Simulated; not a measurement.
Ta4+, configuration [Kr] 4d10 4f14 5s1.75 5p6 5d1.25 (fractional occupations, a model configuration).

Calculated with a radial shooting solver on a logarithmic mesh with Libxc functionals: Dirac Kohn-Sham, PBEsol, spin-unpolarised, spherical densities, finite nucleus; open shells fill j = l - 1/2 first; Fermi nuclear charge, rms radius 5.3507 fm.

Energy parts (eV):
| part | energy |
|---|---|
| total | -424913.10 |
| kinetic | 476750.88 |
| electron-nucleus | -1056751.08 |
| Hartree | 163559.19 |
| exchange-correlation | -8472.09 |

Orbitals (lengths in bohr, moments of r in powers of bohr; <r^-3> diverges for s and p1/2; r(90%) holds 90 % of the orbital's charge):
| orbital | occ. | eigenvalue (eV) | <r^-3> | r(90%) | <r^4> | <1/r> | small-component weight |
|---|---|---|---|---|---|---|---|
| 1s1/2 | 2 | -67272.84 | - | 0.0340 | 6.216e-07 | 85.37 | 7.55e-02 |
| 2s1/2 | 2 | -11587.61 | - | 0.122 | 0.00009350 | 20.74 | 1.71e-02 |
| 2p1/2 | 2 | -11079.48 | - | 0.108 | 0.00005643 | 20.71 | 1.72e-02 |
| 2p3/2 | 4 | -9810.060 | 15570 | 0.118 | 0.00008127 | 17.50 | 1.55e-02 |
| 3s1/2 | 2 | -2687.474 | - | 0.301 | 0.003470 | 7.609 | 5.60e-03 |
| 3p1/2 | 2 | -2460.992 | - | 0.292 | 0.003068 | 7.527 | 5.55e-03 |
| 3p3/2 | 4 | -2187.735 | 3500 | 0.313 | 0.004021 | 6.697 | 5.08e-03 |
| 3d3/2 | 4 | -1804.129 | 604.0 | 0.285 | 0.002744 | 6.590 | 4.97e-03 |
| 3d5/2 | 6 | -1744.582 | 516.2 | 0.291 | 0.002980 | 6.393 | 4.84e-03 |
| 4s1/2 | 2 | -582.0469 | - | 0.660 | 0.08239 | 3.195 | 1.84e-03 |
| 4p1/2 | 2 | -488.6120 | - | 0.676 | 0.09046 | 3.085 | 1.75e-03 |
| 4p3/2 | 4 | -425.6245 | 806.8 | 0.724 | 0.1189 | 2.795 | 1.57e-03 |
| 4d3/2 | 4 | -271.8251 | 121.4 | 0.776 | 0.1555 | 2.578 | 1.38e-03 |
| 4d5/2 | 6 | -260.2526 | 101.6 | 0.793 | 0.1697 | 2.508 | 1.33e-03 |
| 4f5/2 | 6 | -68.9769 | 17.88 | 1.05 | 0.5895 | 2.026 | 9.18e-04 |
| 4f7/2 | 8 | -66.9816 | 17.03 | 1.07 | 0.6334 | 1.996 | 8.97e-04 |
| 5s1/2 | 1.75 | -115.4428 | - | 1.56 | 2.593 | 1.235 | 4.07e-04 |
| 5p1/2 | 2 | -87.8728 | - | 1.73 | 3.895 | 1.112 | 3.38e-04 |
| 5p3/2 | 4 | -78.6246 | 117.2 | 1.87 | 5.238 | 1.016 | 2.94e-04 |
| 5d3/2 | 1.25 | -42.0715 | 10.36 | 2.54 | 17.56 | 0.7534 | 1.66e-04 |
| 5d5/2 | 0 | -41.1021 | 8.624 | 2.60 | 19.09 | 0.7352 | 1.59e-04 |

The highest occupied level is 5d3/2 at -42.071 eV. Summed over all electrons, <r^2> = 30.38 bohr^2, which gives a Langevin (diamagnetic) susceptibility term of -24.1 x 10^-6 cm^3/mol.

The calculation behind this needed 0.18 s of wall time on one thread (processor not recorded).
